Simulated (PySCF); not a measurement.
The group X on acetyl-X is varied. Isolated molecules, 0 K electronic values unless said otherwise. One relaxed conformer stands for each flexible species; it need not be the lowest. Strings in code marks are SMILES. All members: neutral, multiplicity 1. Level: TPSSh-D3(BJ)/def2-TZVP // B3LYP-D3(BJ)/def2-TZVP (PySCF), beside PBE-D3(BJ)/def2-TZVP // B3LYP-D3(BJ)/def2-TZVP (PySCF) at the same geometries.  Orbital energies are measured against the vacuum level.

```tsv
species	HOMO, PBE (eV)	HOMO, TPSSh-D3(BJ) (eV)
`CC(=O)S` (O–C–S–H torsion 0°)	-6.23	-6.89
`BC(C)=O` (H–B–C–O torsion 86°)	-6.21	-6.79
`C#CC(C)=O`	-6.18	-6.95
`CSC(C)=O` (C–S–C–O torsion 0°)	-6.12	-6.68
`C=CC(C)=O` (C–C–C–O torsion 0°)	-5.71	-6.42
`CNC(C)=O` (C–N–C–O torsion 0°)	-5.59	-6.32
`CC(=O)[SiH3]`	-5.50	withheld
```

Q: Fit y = a + b·x, y being the HOMO at the first level, to the 6 complete rows by least squares, with x = the PBE value in eV. Give a, b and the rms residual, and predict the withheld value.

A: Means of the 6 rows: x̄ = -6.0067, ȳ = -6.675 eV. Σ(x − x̄)² = 0.39573 and Σ(x − x̄)(y − ȳ) = 0.3432, so b = 0.867 and a = ȳ − b·x̄ = -1.467 eV. The rms residual is 0.069 eV. At x = -5.5 the line gives -6.24 eV, outside the range of the fitted rows. The run for `CC(=O)[SiH3]` gave -6.13 eV, so the line is off by 0.11 eV, within twice the rms residual.

Codes: PySCF.
